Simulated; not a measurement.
MnC32N9F16⁺, that is MnN hexadecafluorophthalocyanine with one electron fewer. Total charge 1; doublet. Geometry PBE-D4/def2-SVP, that of the neutral singlet; atoms count from 1.

Cartesian coordinates in Å:
```
F -1.0049 7.6876 1.1810
C -0.4401 6.4813 1.1445
C 0.8775 6.3296 1.6360
F 1.5104 7.3980 2.1193
C 1.5184 5.0769 1.6180
F 2.7564 4.9764 2.0924
C 0.8124 3.9879 1.0914
C -0.5076 4.1398 0.5992
C -1.1502 5.3841 0.6227
F -2.3878 5.5687 0.1734
C -0.9277 2.8230 0.1393
N -2.1253 2.5995 -0.3758
C -2.5176 1.3941 -0.7533
N -1.7972 0.2159 -0.7148
C -2.6042 -0.7965 -1.1970
N -2.3100 -2.0797 -1.3244
C -1.1404 -2.5757 -0.9564
N -0.0591 -1.8976 -0.4275
C 0.9443 -2.8149 -0.1819
N 2.1435 -2.5907 0.3291
C 2.5341 -1.3861 0.7111
N 1.8291 -0.2005 0.6334
C 2.6201 0.8041 1.1564
N 2.3271 2.0879 1.2806
C 1.1563 2.5833 0.9155
N 0.0910 1.9130 0.3460
C 3.8913 0.2460 1.5973
C 5.0224 0.8199 2.1913
F 5.1129 2.1157 2.4748
C 6.1073 -0.0244 2.4923
F 7.2094 0.4754 3.0499
C 6.0529 -1.4095 2.2106
F 7.1056 -2.1687 2.5123
C 4.9123 -1.9852 1.6207
F 4.9006 -3.2917 1.3747
C 3.8368 -1.1416 1.3152
C 0.4931 -4.1466 -0.5627
C 1.1078 -5.4042 -0.5151
F 2.3431 -5.5897 -0.0599
C 0.3745 -6.5126 -0.9776
F 0.9184 -7.7289 -0.9607
C -0.9438 -6.3614 -1.4675
F -1.5980 -7.4402 -1.8961
C -1.5621 -5.0978 -1.5072
F -2.8036 -4.9992 -1.9724
C -0.8275 -3.9950 -1.0534
C -3.9066 -0.2533 -1.5586
C -5.0665 -0.8409 -2.0791
F -5.1605 -2.1385 -2.3534
C -6.1741 -0.0075 -2.3220
F -7.2979 -0.5176 -2.8245
C -6.1191 1.3778 -2.0418
F -7.1928 2.1270 -2.2895
C -4.9551 1.9646 -1.5115
F -4.9455 3.2700 -1.2595
C -3.8515 1.1346 -1.2778
Mn 0.1644 0.0785 -0.4183
N 0.7036 0.3352 -1.7887
```

Single mean-field runs in def2-SVP are fitted with def2-universal-jkfit.

Estimate the Mulliken populations from the PBE0/def2-SVP orbitals of the program.


| atom | charge (e) | spin (α − β) | d electrons |
| --- | --- | --- | --- |
| F1 | -0.15 | 0.00 | – |
| C2 | 0.18 | 0.01 | – |
| C3 | 0.18 | 0.01 | – |
| F4 | -0.15 | 0.00 | – |
| C5 | 0.25 | 0.06 | – |
| F6 | -0.14 | 0.01 | – |
| C7 | -0.05 | -0.04 | – |
| C8 | -0.05 | -0.04 | – |
| C9 | 0.25 | 0.06 | – |
| F10 | -0.14 | 0.01 | – |
| C11 | 0.22 | 0.15 | – |
| N12 | -0.09 | -0.07 | – |
| C13 | 0.22 | 0.15 | – |
| N14 | -0.42 | -0.05 | – |
| C15 | 0.22 | 0.15 | – |
| N16 | -0.09 | -0.07 | – |
| C17 | 0.22 | 0.15 | – |
| N18 | -0.42 | -0.05 | – |
| C19 | 0.22 | 0.15 | – |
| N20 | -0.09 | -0.07 | – |
| C21 | 0.22 | 0.15 | – |
| N22 | -0.42 | -0.05 | – |
| C23 | 0.22 | 0.15 | – |
| N24 | -0.09 | -0.07 | – |
| C25 | 0.22 | 0.15 | – |
| N26 | -0.42 | -0.05 | – |
| C27 | -0.05 | -0.04 | – |
| C28 | 0.25 | 0.06 | – |
| F29 | -0.14 | 0.01 | – |
| C30 | 0.18 | 0.01 | – |
| F31 | -0.15 | 0.00 | – |
| C32 | 0.18 | 0.01 | – |
| F33 | -0.15 | 0.00 | – |
| C34 | 0.25 | 0.06 | – |
| F35 | -0.14 | 0.01 | – |
| C36 | -0.05 | -0.04 | – |
| C37 | -0.05 | -0.04 | – |
| C38 | 0.25 | 0.06 | – |
| F39 | -0.14 | 0.01 | – |
| C40 | 0.18 | 0.01 | – |
| F41 | -0.15 | 0.00 | – |
| C42 | 0.18 | 0.01 | – |
| F43 | -0.15 | 0.00 | – |
| C44 | 0.25 | 0.06 | – |
| F45 | -0.14 | 0.01 | – |
| C46 | -0.05 | -0.04 | – |
| C47 | -0.05 | -0.04 | – |
| C48 | 0.25 | 0.06 | – |
| F49 | -0.14 | 0.01 | – |
| C50 | 0.18 | 0.01 | – |
| F51 | -0.15 | 0.00 | – |
| C52 | 0.18 | 0.01 | – |
| F53 | -0.15 | 0.00 | – |
| C54 | 0.25 | 0.06 | – |
| F55 | -0.14 | 0.01 | – |
| C56 | -0.05 | -0.04 | – |
| Mn57 | 0.73 | 0.05 | 5.40 |
| N58 | -0.13 | -0.04 | – |
Mulliken values depend strongly on the basis.

Where does the spin sit?

Summed by element: F 0.08, C 1.43, N -0.55, Mn 0.05, of 1 unpaired in all. Largest on single atoms: C15 0.15, C17 0.15, C13 0.15.

And the Mayer bond orders between heavy atoms (over 0.3, the first 40 of 69)?

N14–Mn57 0.55 (1.99 Å); N18–Mn57 0.55 (1.99 Å); N22–Mn57 0.55 (1.99 Å); N26–Mn57 0.55 (1.99 Å); Mn57–N58 2.90 (1.49 Å); F1–C2 1.14 (1.33 Å); C2–C3 1.28 (1.41 Å); C2–C9 1.25 (1.41 Å); C3–F4 1.14 (1.33 Å); C3–C5 1.25 (1.41 Å); C5–F6 1.20 (1.33 Å); C5–C7 1.26 (1.40 Å); C7–C8 1.35 (1.42 Å); C7–C25 1.05 (1.46 Å); C8–C9 1.26 (1.40 Å); C8–C11 1.05 (1.46 Å); C9–F10 1.20 (1.33 Å); C11–N12 1.59 (1.32 Å); C11–N26 1.21 (1.38 Å); N12–C13 1.59 (1.32 Å); C13–N14 1.21 (1.38 Å); C13–C56 1.05 (1.46 Å); N14–C15 1.21 (1.38 Å); C15–N16 1.59 (1.32 Å); C15–C47 1.05 (1.46 Å); N16–C17 1.59 (1.32 Å); C17–N18 1.21 (1.38 Å); C17–C46 1.05 (1.46 Å); N18–C19 1.21 (1.38 Å); C19–N20 1.59 (1.32 Å); C19–C37 1.05 (1.46 Å); N20–C21 1.59 (1.32 Å); C21–N22 1.21 (1.38 Å); C21–C36 1.05 (1.46 Å); N22–C23 1.21 (1.38 Å); C23–N24 1.59 (1.32 Å); C23–C27 1.05 (1.46 Å); N24–C25 1.59 (1.32 Å); C25–N26 1.21 (1.38 Å); C27–C28 1.26 (1.40 Å).
